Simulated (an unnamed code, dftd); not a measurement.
System: HSiOF$_{3}$, charge 0, singlet. HSiOF3 (trifluoro(hydroxy)silane, SMILES O[Si](F)(F)F).
B3LYP-D3(BJ)/def2-TZVP minimum from the unnamed code:
```xyz
6

O      1.4970    -0.0276     0.5949
Si     0.0000    -0.0007     0.0079
F     -0.2727    -1.1838    -0.9999
F     -0.9887    -0.1329     1.2210
F     -0.3201     1.3378    -0.7637
H      2.2586     0.0411     0.0145
```
Charge 0, spin multiplicity 1.

Wanted: enthalpy of formation at 298 K (by atomisation, with harmonic B3LYP-D3(BJ) thermal terms and the atoms' measured values of the G2/97 table; no spin-orbit terms), in kJ/mol. Radicals and triplets start from unrestricted determinants; spin-orbit coupling is neglected. Cores are frozen in correlated methods. Rows without X2C or -DK are non-relativistic. CBS(X,Y): correlation extrapolated as X^-3, Hartree-Fock from the larger set. A bracket is a step between two methods taken in the basis named. The functionals are non-relativistic, so their misses hold any scalar relativity. Double hybrids freeze cores in their MP2 part. 'core' is core correlation in cc-pwCVTZ (1s frozen past Ne), 'X2C' scalar relativity in cc-pVTZ-DK, both at CCSD(T). For partners of very few electrons the exact lower level stands in for a higher one.

| level | program | enthalpy of formation at 298 K (kJ/mol) | difference against the last row |
|---|---|---|---|
| HF/cc-pV(D+d)Z | unnamed code | -628.6 | 934.9 |
| HF/cc-pV(Q+d)Z | unnamed code | -820.9 | 742.6 |
| r2SCAN-D3(BJ)/def2-TZVPD | unnamed code + dftd3 | -1527.9 | 35.6 |
| B3LYP-D4/def2-TZVPD | unnamed code + dftd4 | -1487.5 | 76.0 |
| PBE0/def2-TZVPD | unnamed code | -1462.2 | 101.3 |
| B2GP-PLYP/def2-TZVPD | unnamed code | -1499.8 | 63.7 |
| MP2/cc-pV(D+d)Z | unnamed code | -1328.9 | 234.6 |
| MP2/cc-pV(T+d)Z | unnamed code | -1595.5 | -32.0 |
| MP2/cc-pV(Q+d)Z | unnamed code | -1662.8 | -99.3 |
| CCSD/cc-pV(D+d)Z | unnamed code | -1176.3 | 387.2 |
| CCSD/CBS(cc-pV(T+d)Z,cc-pV(Q+d)Z) | unnamed code | -1514.9 | 48.6 |
| CCSDT(Q)/cc-pV(D+d)Z | unnamed code | -1204.1 | 359.4 |
| CCSD(T)/CBS(cc-pV(T+d)Z,cc-pV(Q+d)Z) + [CCSDT(Q) - CCSD(T)]/cc-pV(D+d)Z + core + X2C | unnamed code | -1563.5 | 0.0 |
